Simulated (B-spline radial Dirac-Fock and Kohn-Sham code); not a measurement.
Auger decay of the 3d3/2 hole in Cm⁶⁺

System: Cm⁶⁺, configuration [Rn] 5f4, inside a Watson sphere of charge -6 and radius 3 Å (a model of the Madelung potential; inside it an electron's potential energy is raised by 28.8 eV).

These are calculated numbers from a B-spline atomic structure program; the model is independent-particle radiative and Coulomb Auger rates from relativistic LDA hole-state orbitals, with Dirac-Fock energies. Kinetic energies are configuration averages from the vacuum level; the two-hole energies are estimated from single-hole states.

| transition | kinetic energy (eV) | width (meV) | share (%) |
| --- | --- | --- | --- |
| M4-N1N4 | 1500.8 | 111 | 3.0 |
| M4-N2N4 | 1687.9 | 101 | 2.7 |
| M4-N3N4 | 1980.2 | 189 | 5.0 |
| M4-N4N4 | 2269.0 | 178 | 4.7 |
| M4-N4N5 | 2322.3 | 347 | 9.2 |
| M4-N4N6 | 2707.4 | 223 | 5.9 |
| M4-N4N7 | 2717.9 | 261 | 6.9 |
| M4-N5N6 | 2758.1 | 269 | 7.1 |
| M4-N6N6 | 3140.0 | 267 | 7.1 |
| M4-N6N7 | 3152.9 | 762 | 20.2 |

The listed channels hold 72 % of the non-radiative rate. Summed by principal shells, of 3.77 eV in all: MNN 78.8 %, MNO 16.1 %, MMO 2.9 %, MOO 1.0 %, MNP 0.8 %, MMP 0.3 %.
